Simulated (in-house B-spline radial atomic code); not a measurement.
**Removing one electron from neutral oganesson**

Closed shell [Rn] 5f14 6d10 7s2 7p6. Computed with an all-electron radial atomic-structure program (B-spline basis): Koopmans values of Dirac-Hartree-Fock plus a diagonal self-energy, in second order or with its direct term screened (direct RPA, with the hole-particle interaction, or full time-dependent Hartree-Fock), linearised in energy; no-pair Dirac-Coulomb Hamiltonian, finite nucleus. Shifts add to the Koopmans value (the ΔSCF shift is orbital relaxation alone); the final value takes TDHF screening with Breit and QED.

Command:
```bash
python run_mb.py task.json out
```
Settings (nuclear radius in fm, box in bohr, cutoff in hartree):
```
basis_form          2
Z                   118
core_configuration  [Rn] 5f14 6d10 7s2 7p6
rms_radius          6.13519
mass_number         295
speed_of_light      137.036
box_radius          30.116
lmax                7
intervals           65
virtual_cutoff      55696.0
```

Time taken, with all properties: 3.3 min on 1 thread of Intel(R) Xeon(R) Platinum 8488C, with other jobs on the host.

Energies in eV:

```tsv
subshell	Koopmans	ΔSCF shift	second order	direct RPA	hole-particle	TDHF	Breit + QED	final
7p3/2	8.317	-0.512	?	?	?	?	?	?
```

**Question.** What does the self-energy do to 7p3/2?

**Answer.** It shifts the removal energy by 0.788 eV in second order, 0.543 with direct RPA, 0.423 with the hole-particle term and 0.475 with TDHF screening (quasi-particle weight 0.916); Breit and QED add 0.008 eV. The final value is 8.800 eV.
